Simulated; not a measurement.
CrMe2 (C₂H₆Cr). Charge 0, multiplicity 5. Geometry PBE-D4/def2-TZVP, basis def2-TZVP.

```csv
run,HOMO (eV),LUMO (eV)
A,-8.26,-0.48
B,-5.38,-1.96
C,-4.51,-2.56
D,-6.18,-1.32
E,-4.56,-2.88
F,-7.27,-0.71
```

HOMO and LUMO are taken over both spins.

The runs used CAM-B3LYP, LDA (SPW92), PBE, r2SCAN0, r2SCANh, ωB97M-V. Estimate which is which.

A ωB97M-V (range-separated); B r2SCANh (10 % exact exchange); C PBE (0 % exact exchange); D r2SCAN0 (25 % exact exchange); E LDA (SPW92) (0 % exact exchange); F CAM-B3LYP (range-separated). Exact exchange lowers occupied and raises empty levels; among semilocal functionals meta-GGAs tend to open the gap a little, and such runs are hard to tell apart. The gap grows from 1.68 eV (LDA (SPW92)) to 7.78 eV (ωB97M-V). At r2SCANh-D4/def2-TZVP, r2SCAN0-D4/def2-TZVP the charge 0 quintet is spin-contaminated (final ⟨S²⟩ up to 6.14, 6.00 for a pure state).

Cost: 6 timed runs behind this (inputs of 9 atoms) took 1.6 to 10 s of wall time each (median 4.5 s), on 2 threads of Intel Xeon 6975P-C. The hosts were shared with other jobs. The program was a development build.
